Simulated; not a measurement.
Lr91+, configuration [Ne] 3s2.

Method: Dirac Kohn-Sham, BLYP, spin-unpolarised, spherical densities, finite nucleus; Fermi nuclear charge, rms radius 5.95 fm (estimated from 0.836 A^(1/3) + 0.57 fm); computed with a radial shooting solver on a logarithmic mesh with Libxc functionals.

Energy parts (hartree):
total: -25029.0682
kinetic: 35768.7172
electron-nucleus: -62072.9751
Hartree: 1516.9607
exchange-correlation: -241.7710

Orbitals (lengths in bohr, moments of r in powers of bohr):
orbital,occ.,eigenvalue (hartree),<r^2>
1s1/2,2,-6001.350,0.0001868
2s1/2,2,-1449.732,0.002636
2p1/2,2,-1422.388,0.001751
2p3/2,4,-1164.482,0.002840
3s1/2,2,-588.2697,0.01533

The highest occupied level is 3s1/2 at -16007.6 eV. For comparison, the ionisation energy in NIST's Atomic Spectra Database is 16000 eV (theoretical). In exact Kohn-Sham theory the highest level is minus the ionisation energy, but local and semilocal functionals leave it too shallow, through self-interaction and a potential that decays too fast; potentials with the right tail come closer. Summed over all electrons, <r^2> = 0.05117 bohr^2, which gives a Langevin (diamagnetic) susceptibility term of -0.0405 x 10^-6 cm^3/mol. The density falls to 0.001 e/bohr^3 at r = 0.36 bohr.

The run behind this took 0.04 s (wall time) on one thread (processor not recorded).
